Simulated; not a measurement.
Kinetic energies: the exact non-interacting value of the Kohn-Sham orbitals and orbital-free approximations, as 100 (|E| - |E exact|)/|E exact|, negative where the magnitude is too small. Species: Cs [Xe] 6s1; Br2+ [Ar] 3d10 4s2 4p3; Bk4+ [Rn] 5f7. Calculated with a radial shooting solver on a logarithmic mesh with Libxc functionals: non-relativistic Kohn-Sham, LDA (Slater exchange, Perdew-Wang correlation), spin-polarised, spherical densities, point nucleus. Every spin shell is full or empty, so the densities are truly spherical. Functionals are evaluated on that one density, not self-consistently.

| functional | Cs | Br2+ | Bk4+ |
|---|---|---|---|
| exact (hartree) | 7546.74 | 2567.20 | 29083.2 |
| Thomas-Fermi | -5.17 | -5.95 | -4.32 |
| TF + vW | +35.07 | +40.83 | +28.84 |
| TF + vW/9 | -0.70 | -0.75 | -0.64 |
| TF + vW/5 | +2.88 | +3.41 | +2.31 |
| APBEK | +0.09 | +0.08 | +0.06 |
| Perdew 92 | -0.69 | -0.74 | -0.63 |
| Thakkar | -0.63 | -0.50 | -0.82 |
| LKT | +18.44 | +22.00 | +14.81 |
| DePristo-Kress | -0.14 | -0.10 | -0.19 |
| Ernzerhof | -0.44 | -0.40 | -0.45 |

Run times: 3 timed runs behind this needed 0.26 to 0.48 s of wall time each, on one thread (processor not recorded).
